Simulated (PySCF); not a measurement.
Cl$_{3}$OTa, charge -1, doublet, at a GFN2-xTB geometry (such geometries of metal compounds can be far from the true shape) (the multiplicity is a formal guess) (core potentials on Ta).

Input for PySCF:
```python
from pyscf import gto, scf

mol = gto.Mole()
mol.atom = '''
    Ta    0.20129819    0.13819866   -0.12311877
    O     1.49186599    1.12232965   -0.63154924
    Cl    1.36262120   -1.41094733    1.18547309
    Cl   -1.44854126   -1.45824654   -0.44193773
    Cl   -1.48053262    1.74759745    0.08235076
'''
mol.basis = 'def2-svp'
mol.ecp = {'Ta': 'def2-svp'}
mol.charge = -1
mol.spin = 1
mol.verbose = 4
mol.build()

mf = scf.UHF(mol)
mf.kernel()
```

Q: What is the computed total energy (HF/def2-SVP (PySCF))?

A: -41076.7840 eV

Q: Estimate the number of basis functions that HF/def2-SVP returns for this input.

A: 100

Q: What is the computed Mulliken (on the basis functions themselves) charges in atom order (HF/def2-SVP)?

A: Ta1 1.07, O2 -0.58, Cl3 -0.48, Cl4 -0.52, Cl5 -0.48

Q: Give the nuclear repulsion energy at the level HF/def2-SVP.

A: 376.3944 Eh

Q: Predict the HOMO energy from HF/def2-SVP.

A: -4.31 eV

Q: What <S^2> does HF/def2-SVP give?

A: 0.760

These values belong to the state on which the SCF converged, which isn't shown to be the lowest.
